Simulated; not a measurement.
Z-matrix (Å, degrees):
```
C
C 1 1.520
H 1 1.092 2 110.8
H 1 1.095 2 110.7 3 119.4
H 1 1.091 2 110.8 3 -120.5
C 2 1.520 1 111.8 3 -58.0
N 2 1.452 1 110.6 3 178.2
H 2 1.093 1 108.7 3 61.9
H 6 1.092 2 110.8 1 58.0
H 6 1.095 2 110.7 1 -61.5
H 6 1.091 2 110.8 1 178.5
B 7 1.386 2 129.0 1 -119.2
H 7 1.010 2 114.4 1 61.2
F 12 1.332 7 119.9 2 -179.9
Cl 12 1.768 7 122.6 2 0.1
```

Total charge 0; spin multiplicity 1.

(1) List the r2SCAN/def2-TZVPP orbital energies in eV (the Gaussian-basis code of the program). (Estimate.)

Results:

(1) The calculation gave: Occupied: -2753.18, -666.27, -385.65, -274.38, -273.03, -273.03, -254.59, -193.13, -193.00, -192.97, -182.57, -31.75, -24.14, -21.50, -20.16, -18.17, -15.75, -14.28, -13.23, -12.48, -11.49, -11.41, -11.25, -10.89, -10.04, -9.94, -9.34, -9.09, -8.76, -8.46, -7.90, -6.74. Lowest empty: 0.43, 0.61, 1.59, 1.75, 2.39, 2.54, 2.68, 2.91.
